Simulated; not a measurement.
PBE against FCI for [AlHCl]+, multiplicity 1. Each level is taken at its own relaxed geometries (where no basis is named, 6-31G; correlated levels with the program's default frozen cores; DFT functionals carry a dispersion term only where D3 is named).

The structure compared is the lowest at FCI among those that both levels reach and that pass the checks made (modes over 15 cm⁻¹, clear bonding, no singlet with degenerate open orbitals and, where defined, T1 under 0.022 for singlets or 0.03 for open shells and <S²> within 0.1 of the pure value). Its geometry at FCI:

```xyz
3

Al     0.0000     0.0000     0.1840
H      0.0000     0.0000     1.7680
Cl     0.0000     0.0000    -1.9521
```
Charge +1, spin multiplicity 1.

| quantity | HF | PBE | MP2 | CCSD(T) | FCI | PBE − FCI |
|---|---|---|---|---|---|---|
| mean Al–H bond (Å) | 1.551 | 1.582 | 1.566 | 1.583 | 1.584 | -0.002 |
| mean Cl–Al bond (Å) | 2.105 | 2.120 | 2.123 | 2.134 | 2.136 | -0.016 |
| highest mode (cm⁻¹) | 2141 | 1957 | 2050 | 1945 | 1940 | +17 |
| harmonic zero-point energy (kcal/mol) | 5.09 | 4.61 | 4.81 | 4.57 | 4.56 | +0.05 |

The ab initio and DFT runs are restricted. FCI started from a stationary point reached with frozen-core CCSD(T)/6-31G. Only some starts were tried; other isomers or loose complexes may lie lower. Modes are matched by rank, not by symmetry. 

Full CI is exact within this basis and frozen core, and small bases are far from the limit. Differences are taken before rounding.
FCI: Full CI is exact only within this basis and frozen core, and gives the lowest state of the symmetry of its starting determinant.
Bonds are judged by distance (1.2 times the sum of covalent radii, 1.32 for bridging hydrogen, 1.5 where pieces are held stiffly; atoms across a flat four-ring of two O, N, S or halogen bridges, and doubly bridged s-block atoms, are not joined).
